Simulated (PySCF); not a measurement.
C$_{2}$H$_{8}$Si$_{2}$, singlet, at a GFN2-xTB geometry.

The PySCF input:
```python
from pyscf import gto, scf, dft

mol = gto.M(
    atom='''
C     0.252094    0.385150    1.246407
Si    1.345512   -0.266337   -0.189850
C    -0.253626   -0.395265   -1.242925
Si   -1.344790    0.271105    0.188208
H     0.499997    1.387923    1.584982
H     0.250765   -0.244754    2.132407
H     2.328275    0.697745   -0.691746
H     2.007125   -1.546267    0.077003
H    -0.256489    0.220533   -2.138708
H    -0.500352   -1.403859   -1.564856
H    -1.986513    1.559711   -0.085405
H    -2.343726   -0.677097    0.688412
''',
    basis='def2-tzvp',
    charge=0,
    spin=0,
    verbose=5,
)

mf = dft.RKS(mol)
mf.xc = 'm062x'
mf = mf.density_fit(auxbasis='def2-universal-jkfit')
mf.kernel()
```

Problem. What does this run give for the dipole moment, HOMO energy, Mulliken (on the basis functions themselves) charges in atom order?

Solution. 
| Property | Value |
|---|---|
| dipole moment | 0.01 D |
| HOMO energy | -8.88 eV |
| Mulliken (on the basis functions themselves) charges in atom order | C1 -0.62, Si2 0.35, C3 -0.62, Si4 0.35, H5 0.17, H6 0.17, H7 -0.03, H8 -0.03, H9 0.17, H10 0.17, H11 -0.03, H12 -0.03 |
